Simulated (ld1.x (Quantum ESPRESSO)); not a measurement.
# Pseudopotential generation for iodine (I): TM, LDA (PZ), scalar-relativistic.

ld1.x (Quantum ESPRESSO) 7.5 was run on this input:

```
&input
   title='I', zed=53., rel=1, dft='PZ', iswitch=3,
   config='[Kr] 4d10 5s2 5p5',
   nld=3, rlderiv=2.15, eminld=-6.0, emaxld=5.0, deld=0.02
 /
 &inputp
   pseudotype=2, tm=.true., lloc=1,
   nlcc=.true., new_core_ps=.true., rcore=0.75,
   file_pseudopw='I.UPF', file_wfcaegen='ae.wfc', file_wfcncgen='nc.wfc', file_beta='beta', file_chi='chi'
 /
3
5S  1  0   2.00   0.00  1.45  1.45  0.0
4D  3  2  10.00   0.00  1.20  1.20  0.0
5P  2  1   5.00   0.00  1.95  1.95  0.0
 &test
   configts(1)='4d10 5s2 5p5'
 /
```

Command:

```bash
ld1.x < I.in > I.out
```

Resulting log (shortened: banner, matrices, multipoles, cross overlaps and the repeated all-electron block are left out):

```
Program LD1 v.7.5
     --------------------------- All-electron run ----------------------------

     I
     scalar relativistic calculation

     atomic number is 53.00
     dft =PZ   lsd =0 sic =0 latt =0  beta=0.20 tr2=1.0E-14
     Exchange-correlation= PZ
                           (   1   1   0   0   0   0   0)
     mesh =1247 r(mesh) =  99.95380 a.u. xmin = -7.00 dx = 0.01250
     1 Ry =  13.60569312 eV, c = 137.03599908

     n l     nl                  e(Ry)          e(Ha)          e(eV)
     1 0     1S 1( 2.00)     -2421.6599     -1210.8300    -32948.3621
     2 0     2S 1( 2.00)      -374.2278      -187.1139     -5091.6285
     2 1     2P 1( 6.00)      -336.0717      -168.0359     -4572.4890
     3 0     3S 1( 2.00)       -75.4949       -37.7475     -1027.1607
     3 1     3P 1( 6.00)       -63.1292       -31.5646      -858.9169
     4 0     4S 1( 2.00)       -13.2413        -6.6207      -180.1577
     4 1     4P 1( 6.00)        -9.3589        -4.6795      -127.3344
     3 2     3D 1(10.00)       -44.5566       -22.2783      -606.2241
     4 2     4D 1(10.00)        -3.6991        -1.8496       -50.3295
     5 0     5S 1( 2.00)        -1.2976        -0.6488       -17.6544
     5 1     5P 1( 5.00)        -0.5325        -0.2662        -7.2444

     final scf error:  5.8E-15 reached in  34 iterations

     Etot =  -14221.224453 Ry,   -7110.612226 Ha, -193489.615738 eV

     Ekin =   14923.933852 Ry,    7461.966926 Ha,  203050.464179 eV
     Encl =  -34421.942974 Ry,  -17210.971487 Ha, -468334.392806 eV
     Eh   =    5627.148024 Ry,    2813.574012 Ha,   76561.249177 eV
     Exc  =    -350.363355 Ry,    -175.181677 Ha,   -4766.936287 eV

     normalization and overlap integrals

     s(1S/1S) =  1.000000  <r> =   0.0272  <r2> =    0.0010  r(max) =   0.0175
     s(2S/2S) =  1.000000  <r> =   0.1173  <r2> =    0.0162  r(max) =   0.0995
     s(2P/2P) =  1.000000  <r> =   0.1025  <r2> =    0.0128  r(max) =   0.0794
     s(3S/3S) =  1.000000  <r> =   0.3146  <r2> =    0.1131  r(max) =   0.2843
     s(3P/3P) =  1.000000  <r> =   0.3125  <r2> =    0.1133  r(max) =   0.2807
     s(4S/4S) =  1.000000  <r> =   0.7401  <r2> =    0.6192  r(max) =   0.6820
     s(4P/4P) =  1.000000  <r> =   0.7923  <r2> =    0.7159  r(max) =   0.7169
     s(3D/3D) =  1.000000  <r> =   0.2888  <r2> =    0.0987  r(max) =   0.2327
     s(4D/4D) =  1.000000  <r> =   0.9224  <r2> =    0.9974  r(max) =   0.7825
     s(5S/5S) =  1.000000  <r> =   1.9577  <r2> =    4.3509  r(max) =   1.6984
     s(5P/5P) =  1.000000  <r> =   2.4701  <r2> =    7.0649  r(max) =   2.0233

     ------------------------ End of All-electron run ------------------------

     --------------------- Generating NC pseudopotential ---------------------

      Generating local pot.: lloc=1, matching radius rcloc =   1.9500

      Computing core charge for nlcc:

       r > 0.75 : true rho core
      Core charge pseudized with two Bessel functions
      Integrated core pseudo-charge :  11.54

      Wfc   5S  rcut= 1.462  Using Troullier-Martins method

      Wfc   4D  rcut= 1.197  Using Troullier-Martins method

     ------------------- End of pseudopotential generation -------------------

     Computing logarithmic derivative in   2.14037
     Computing logarithmic derivative in   2.14037
     Computing the partial wave expansion
     R is outside the sphere for l=    0 j= 0.00
       no projector for channel:   1
     R is outside the sphere for l=    2 j= 0.00

     ---------------------- Testing the pseudopotential ----------------------

     I
     scalar relativistic calculation

     atomic number is 53.00   valence charge is 17.00
     dft =PZ   lsd =0 sic =0 latt =0  beta=0.20 tr2=1.0E-14
     mesh =1247 r(mesh) =  99.95380 xmin = -7.00 dx = 0.01250

     n l     nl             e AE (Ry)        e PS (Ry)    De AE-PS (Ry)
     3 2     4D   1(10.00)       -3.69915       -3.69919        0.00004
     1 0     5S   1( 2.00)       -1.29757       -1.29757        0.00000
     2 1     5P   1( 5.00)       -0.53245       -0.53246        0.00000

     eps = 9.6E-15  iter = 10

     Etot =  -14221.224453 Ry,   -7110.612226 Ha, -193489.615738 eV
     Etotps =  -247.346789 Ry,    -123.673394 Ha,   -3365.324505 eV

     Ekin =     142.943835 Ry,      71.471917 Ha,    1944.849948 eV
     Encl =    -348.800224 Ry,    -174.400112 Ha,   -4745.668813 eV
     Ehrt =     183.644790 Ry,      91.822395 Ha,    2498.614657 eV
     Ecxc =     -55.405240 Ry,     -27.702620 Ha,    -753.826690 eV
     (Ecc =     -25.404460 Ry,     -12.702230 Ha,    -345.645293 eV)
     Epseu=    -169.729950 Ry,     -84.864975 Ha,   -2309.293607 eV

     ---------------------- End of pseudopotential test ----------------------
```

Generation and configuration tests took about 1.6 s on one core of a shared server CPU.

Transferability test of the new file with ld1.x, input:

```
&input
   title='I', zed=53., rel=1, dft='PZ', iswitch=2,
   config='[Kr] 4d10 5s2 5p5'
 /
 &test
   file_pseudo='I.UPF', nconf=10,
   configts(1)='4d10 5s2 5p5',
   configts(2)='4d10 5s2 5p4',
   configts(3)='4d10 5s2 5p3',
   configts(4)='4d10 5s2 5p2',
   configts(5)='4d9 5s2 5p5',
   configts(6)='4d9 5s2 5p6',
   configts(7)='4d10 5s2 5p4.5',
   configts(8)='4d10 5s2 5p1',
   configts(9)='4d10 5s2 5p5', lsdts(9)=1,
   configts(10)='4d10 5s2 5p4', lsdts(10)=1
 /
```

```bash
ld1.x < I.test.in > I.test.out
```

Pseudopotential blocks of its output, shortened (energy terms left out; the distinct warnings before each block abridged to one line each):

```
     ---------------------- Testing the pseudopotential ----------------------

     n l     nl             e AE (Ry)        e PS (Ry)    De AE-PS (Ry)
     3 2     4D   1(10.00)       -3.69915       -3.69919        0.00004
     1 0     5S   1( 2.00)       -1.29757       -1.29757       -0.00000
     2 1     5P   1( 5.00)       -0.53245       -0.53246        0.00000

     eps = 1.7E-15  iter = 12

     Etot =  -14221.224453 Ry,   -7110.612226 Ha, -193489.615737 eV
     Etotps =  -247.346788 Ry,    -123.673394 Ha,   -3365.324488 eV

     ---------------------- End of pseudopotential test ----------------------

          ---------------------- Testing the pseudopotential ----------------------

     n l     nl             e AE (Ry)        e PS (Ry)    De AE-PS (Ry)
     3 2     4D   1(10.00)       -4.40089       -4.39458       -0.00631  !
     1 0     5S   1( 2.00)       -1.94937       -1.94847       -0.00091
     2 1     5P   1( 4.00)       -1.14227       -1.14178       -0.00048

     eps = 4.8E-17  iter =  9

     Etot =  -14220.393569 Ry,   -7110.196785 Ha, -193478.310992 eV
     Etotps =  -246.515872 Ry,    -123.257936 Ha,   -3354.019309 eV
     dEtot_ae =       0.830883 Ry
     dEtot_ps =       0.830915 Ry,   Delta E=      -0.000032 Ry

     ---------------------- End of pseudopotential test ----------------------

          ---------------------- Testing the pseudopotential ----------------------

     n l     nl             e AE (Ry)        e PS (Ry)    De AE-PS (Ry)
     3 2     4D   1(10.00)       -5.19366       -5.17798       -0.01568  !
     1 0     5S   1( 2.00)       -2.66966       -2.66739       -0.00227
     2 1     5P   1( 3.00)       -1.81753       -1.81616       -0.00137

     eps = 6.2E-16  iter =  9

     Etot =  -14218.918879 Ry,   -7109.459439 Ha, -193458.246802 eV
     Etotps =  -245.041662 Ry,    -122.520831 Ha,   -3333.961658 eV
     dEtot_ae =       2.305574 Ry
     dEtot_ps =       2.305126 Ry,   Delta E=       0.000449 Ry

     ---------------------- End of pseudopotential test ----------------------

          ---------------------- Testing the pseudopotential ----------------------

     n l     nl             e AE (Ry)        e PS (Ry)    De AE-PS (Ry)
     3 2     4D   1(10.00)       -6.06148       -6.03369       -0.02779  !
     1 0     5S   1( 2.00)       -3.44369       -3.43981       -0.00389
     2 1     5P   1( 2.00)       -2.54467       -2.54212       -0.00256

     eps = 7.0E-16  iter =  9

     Etot =  -14216.742283 Ry,   -7108.371141 Ha, -193428.632711 eV
     Etotps =  -242.866406 Ry,    -121.433203 Ha,   -3304.365796 eV
     dEtot_ae =       4.482170 Ry
     dEtot_ps =       4.480381 Ry,   Delta E=       0.001789 Ry

     ---------------------- End of pseudopotential test ----------------------

          BEWARE! Errors in PS-KS equations
     ---------------------- Testing the pseudopotential ----------------------

     n l     nl             e AE (Ry)        e PS (Ry)    De AE-PS (Ry)
     3 2     4D   1( 9.00)       -4.90028       -4.95646        0.05618  !
     1 0     5S   1( 2.00)       -2.10627       -2.10806        0.00179
     2 1     5P   1( 5.00)       -1.24580       -1.23727       -0.00853  !

     eps = 7.4E-15  iter = 17

     Etot =  -14216.938506 Ry,   -7108.469253 Ha, -193431.302459 eV
     Etotps =  -243.029598 Ry,    -121.514799 Ha,   -3306.586124 eV
     dEtot_ae =       4.285947 Ry
     dEtot_ps =       4.317190 Ry,   Delta E=      -0.031243 Ry

     ---------------------- End of pseudopotential test ----------------------

          Warning: n=3, l=2 expected 0 nodes, found 1
     ---------------------- Testing the pseudopotential ----------------------

     n l     nl             e AE (Ry)        e PS (Ry)    De AE-PS (Ry)
     3 2     4D   1( 9.00)       -4.17449       -4.24145        0.06695  !
     1 0     5S   1( 2.00)       -1.43049       -1.43520        0.00471
     2 1     5P   1( 6.00)       -0.60955       -0.60426       -0.00529  !

     eps = 6.6E-15  iter = 14

     Etot =  -14217.860057 Ry,   -7108.930028 Ha, -193443.840795 eV
     Etotps =  -243.944515 Ry,    -121.972258 Ha,   -3319.034212 eV
     dEtot_ae =       3.364396 Ry
     dEtot_ps =       3.402273 Ry,   Delta E=      -0.037876 Ry

     ---------------------- End of pseudopotential test ----------------------

          ---------------------- Testing the pseudopotential ----------------------

     n l     nl             e AE (Ry)        e PS (Ry)    De AE-PS (Ry)
     3 2     4D   1(10.00)       -4.03724       -4.03450       -0.00274
     1 0     5S   1( 2.00)       -1.61362       -1.61323       -0.00039
     2 1     5P   1( 4.50)       -0.82802       -0.82783       -0.00019

     eps = 2.9E-16  iter =  9

     Etot =  -14220.885280 Ry,   -7110.442640 Ha, -193485.001058 eV
     Etotps =  -247.007554 Ry,    -123.503777 Ha,   -3360.708977 eV
     dEtot_ae =       0.339173 Ry
     dEtot_ps =       0.339234 Ry,   Delta E=      -0.000061 Ry

     ---------------------- End of pseudopotential test ----------------------

          ---------------------- Testing the pseudopotential ----------------------

     n l     nl             e AE (Ry)        e PS (Ry)    De AE-PS (Ry)
     3 2     4D   1(10.00)       -6.99427       -6.95207       -0.04220  !
     1 0     5S   1( 2.00)       -4.26156       -4.25620       -0.00537  !
     2 1     5P   1( 1.00)       -3.31402       -3.31020       -0.00382

     eps = 3.2E-17  iter =  9

     Etot =  -14213.816902 Ry,   -7106.908451 Ha, -193388.830871 eV
     Etotps =  -239.943406 Ry,    -119.971703 Ha,   -3264.596353 eV
     dEtot_ae =       7.407551 Ry
     dEtot_ps =       7.403381 Ry,   Delta E=       0.004170 Ry

     ---------------------- End of pseudopotential test ----------------------

          ---------------------- Testing the pseudopotential ----------------------

     n l     nl             e AE (Ry)        e PS (Ry)    De AE-PS (Ry)
     3 2     4D   1( 5.00)       -3.70204       -3.70204        0.00000
     1 0     5S   1( 1.00)       -1.31453       -1.31477        0.00024
     2 1     5P   1( 3.00)       -0.54892       -0.54913        0.00021
     3 2     4D   2( 5.00)       -3.69377       -3.69388        0.00012
     1 0     5S   2( 1.00)       -1.27775       -1.27747       -0.00028
     2 1     5P   2( 2.00)       -0.51338       -0.51314       -0.00024

     eps = 6.1E-15  iter = 13

     Etot =  -14221.233322 Ry,   -7110.616661 Ha, -193489.736411 eV
     Etotps =  -247.355771 Ry,    -123.677886 Ha,   -3365.446714 eV
     dEtot_ae =      -0.008869 Ry
     dEtot_ps =      -0.008983 Ry,   Delta E=       0.000114 Ry

     ---------------------- End of pseudopotential test ----------------------

          ---------------------- Testing the pseudopotential ----------------------

     n l     nl             e AE (Ry)        e PS (Ry)    De AE-PS (Ry)
     3 2     4D   1( 5.00)       -4.40551       -4.39922       -0.00629  !
     1 0     5S   1( 1.00)       -1.98499       -1.98454       -0.00045
     2 1     5P   1( 3.00)       -1.17788       -1.17785       -0.00003
     3 2     4D   2( 5.00)       -4.38679       -4.38065       -0.00614  !
     1 0     5S   2( 1.00)       -1.90140       -1.89989       -0.00151
     2 1     5P   2( 1.00)       -1.09460       -1.09353       -0.00107

     eps = 9.2E-15  iter = 11

     Etot =  -14220.434827 Ry,   -7110.217413 Ha, -193478.872326 eV
     Etotps =  -246.557666 Ry,    -123.278833 Ha,   -3354.587943 eV
     dEtot_ae =       0.789626 Ry
     dEtot_ps =       0.789121 Ry,   Delta E=       0.000505 Ry

     ---------------------- End of pseudopotential test ----------------------
```
